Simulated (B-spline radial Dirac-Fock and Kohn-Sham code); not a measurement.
**Magnetic form factor of the 3d shell of Th⁶⁹⁺**

System: thorium as Th⁶⁹⁺, configuration 1s2 2s2 2p6 3s2 3p6 3d3.

Method: Dirac-Fock densities. Computed with a radial atomic solver. ⟨j_K⟩ is the integral of the 3d radial density with the spherical Bessel function j_K(4πsr), s = sin θ/λ.

```
s (Å⁻¹)    ⟨j0⟩    ⟨j2⟩    ⟨j4⟩
      0  1.0000  0.0000  0.0000
   0.04  0.9998  0.0001  0.0000
   0.06  0.9995  0.0002  0.0000
   0.07  0.9993  0.0003  0.0000
   0.09  0.9988  0.0005  0.0000
   0.11  0.9982  0.0007  0.0000
   0.14  0.9971  0.0012  0.0000
   0.17  0.9957  0.0017  0.0000
   0.22  0.9929  0.0028  0.0000
   0.27  0.9893  0.0043  0.0000
   0.34  0.9831  0.0067  0.0000
   0.43  0.9731  0.0107  0.0000
   0.54  0.9579  0.0167  0.0001
   0.68  0.9340  0.0260  0.0003
   0.86  0.8966  0.0404  0.0007
   1.08  0.8418  0.0610  0.0017
   1.35  0.7640  0.0890  0.0038
```

Radial moments of the shell: ⟨r²⟩ = 0.02002, ⟨r⁴⟩ = 0.0006686, ⟨r⁶⟩ = 3.353e-05 in powers of bohr.
